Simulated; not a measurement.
**Molecular dynamics of Si16O**

Input file:

```yaml
crystal:
  lattice:
    - [0.0, 5.43, 5.43]
    - [5.43, 0.0, 5.43]
    - [5.43, 5.43, 0.0]
  atoms:
    - { symbol: Si, position: [-0.00229192, -0.00065577, 0.01643169] }
    - { symbol: Si, position: [0.12170503, 0.12449728, 0.13670708] }
    - { symbol: Si, position: [-0.04955525, 0.00667165, 0.50099016] }
    - { symbol: Si, position: [0.11092521, 0.16414522, 0.65044379] }
    - { symbol: Si, position: [-0.00675814, 0.50047149, 0.02600267] }
    - { symbol: Si, position: [0.1239283, 0.62546223, 0.14583515] }
    - { symbol: Si, position: [0.0016095, 0.53518209, 0.51894019] }
    - { symbol: Si, position: [0.12585353, 0.64911853, 0.65227094] }
    - { symbol: Si, position: [0.49498812, -0.00407517, -0.00339891] }
    - { symbol: Si, position: [0.62194236, 0.12535852, 0.11583747] }
    - { symbol: Si, position: [0.46683728, -0.00883088, 0.48907889] }
    - { symbol: Si, position: [0.5789848, 0.11746814, 0.62333217] }
    - { symbol: Si, position: [0.49813126, 0.49961619, 0.00516283] }
    - { symbol: Si, position: [0.61906997, 0.62179835, 0.1364764] }
    - { symbol: Si, position: [0.497188, 0.4920323, 0.5111831] }
    - { symbol: Si, position: [0.62654433, 0.61969593, 0.63028625] }
    - { symbol: O, position: [0.92274692, 0.18033218, 0.58880125] }
magnetization:
  spin_polarized: true
basis:
  ecutwfc: 420.0
kpoints:
  mp_grid: { grid: [2, 2, 2] }
hamiltonian:
  xc: pbesol
  pseudopotentials: { kind: paw, paw: { folder: soft_1 } }
scf:
  occupations: { method: fermi_dirac, width: 0.02 }
  lower_state_search: "off"
md:
  timestep: 1
  n_steps: 120
  ensemble: nvt_langevin
  temperature: 600.0
  initial_velocities: maxwell_boltzmann
  seed: 920591
  friction: 0.01
```

Command:

```bash
$ dft run input.yaml --threads 1 --pin off --max-ram 3072MiB --backend cpu --events-out ev --progress --plain --runs-dir out
```

It starts from a partly relaxed structure (largest force component 0.06 eV/Å).

Output, in part (step lines):

```
md step     0: t =     0.00 fs  T =   564.7 K  F+E_penalty+E_count = -10503.38288836 eV  E_kin = 1.240896 eV  (12 SCF iters)
md step     1: t =     1.00 fs  T =   560.4 K  F+E_penalty+E_count = -10503.37611499 eV  E_kin = 1.231453 eV  (6 SCF iters)
md step     2: t =     2.00 fs  T =   574.2 K  F+E_penalty+E_count = -10503.35683315 eV  E_kin = 1.261816 eV  (6 SCF iters)
md step     3: t =     3.00 fs  T =   528.1 K  F+E_penalty+E_count = -10503.32653577 eV  E_kin = 1.160445 eV  (6 SCF iters)
md step     4: t =     4.00 fs  T =   522.9 K  F+E_penalty+E_count = -10503.28729130 eV  E_kin = 1.148970 eV  (6 SCF iters)
md step     5: t =     5.00 fs  T =   522.4 K  F+E_penalty+E_count = -10503.23935031 eV  E_kin = 1.147944 eV  (6 SCF iters)
md step     6: t =     6.00 fs  T =   545.9 K  F+E_penalty+E_count = -10503.18290361 eV  E_kin = 1.199484 eV  (6 SCF iters)
md step     7: t =     7.00 fs  T =   527.6 K  F+E_penalty+E_count = -10503.11922251 eV  E_kin = 1.159338 eV  (6 SCF iters)
[... lines left out ...]
md step   120: t =   120.00 fs  T =   488.6 K  F+E_penalty+E_count = -10501.91491776 eV  E_kin = 1.073763 eV  (6 SCF iters)
```

The steps, from the saved trajectory:

| time (fs) | T (K) | potential energy less start (eV) |
| --- | --- | --- |
| 0 | 565 | 0.000 |
| 4 | 523 | 0.096 |
| 8 | 514 | 0.333 |
| 12 | 409 | 0.640 |
| 16 | 296 | 0.906 |
| 20 | 274 | 1.032 |
| 24 | 296 | 1.037 |
| 28 | 375 | 0.939 |
| 32 | 450 | 0.852 |
| 36 | 482 | 0.823 |
| 40 | 450 | 0.853 |
| 44 | 421 | 0.934 |
| 48 | 427 | 0.999 |
| 52 | 464 | 1.004 |
| 56 | 500 | 1.019 |
| 60 | 471 | 1.066 |
| 64 | 512 | 1.099 |
| 68 | 595 | 1.072 |
| 72 | 654 | 1.073 |
| 76 | 609 | 1.166 |
| 80 | 440 | 1.309 |
| 84 | 344 | 1.364 |
| 88 | 370 | 1.228 |
| 92 | 525 | 0.990 |
| 96 | 587 | 0.778 |
| 100 | 621 | 0.765 |
| 104 | 644 | 0.968 |
| 108 | 497 | 1.212 |
| 112 | 436 | 1.355 |
| 116 | 425 | 1.446 |
| 120 | 489 | 1.468 |

The run went to its last step. The mean temperature of the second half is 15 % below the set value. A run of 0.12 ps of so small a system gives no equilibrium averages. Limits of this set-up: PAW files made for another functional, a small cell, in which the defect meets its images.

Mean squared displacements from the first frame to the last, about the centre of mass: Si 0.03 Å², O 0.12 Å².

Last frame:

```xyz
17
Lattice="0.0000 5.4300 5.4300 5.4300 0.0000 5.4300 5.4300 5.4300 0.0000" Properties=species:S:1:pos:R:3
Si 0.215 0.274 0.187
Si 1.522 1.591 1.560
Si 2.716 2.658 -0.056
Si 4.648 4.064 1.568
Si 2.841 0.140 2.796
Si 4.264 1.697 4.186
Si 5.894 2.832 2.971
Si 7.122 4.254 4.238
Si -0.044 2.598 2.792
Si 1.419 4.072 4.066
Si 2.866 5.076 2.563
Si 3.964 6.519 3.952
Si 2.734 2.860 5.396
Si 3.997 4.104 6.802
Si 5.296 5.418 5.527
Si 6.864 6.759 6.691
O 4.308 8.466 5.801
```

Time of the run: 13 min on 1 thread of Arm Neoverse V2, with other jobs on the host, peak memory 0.62 GiB.
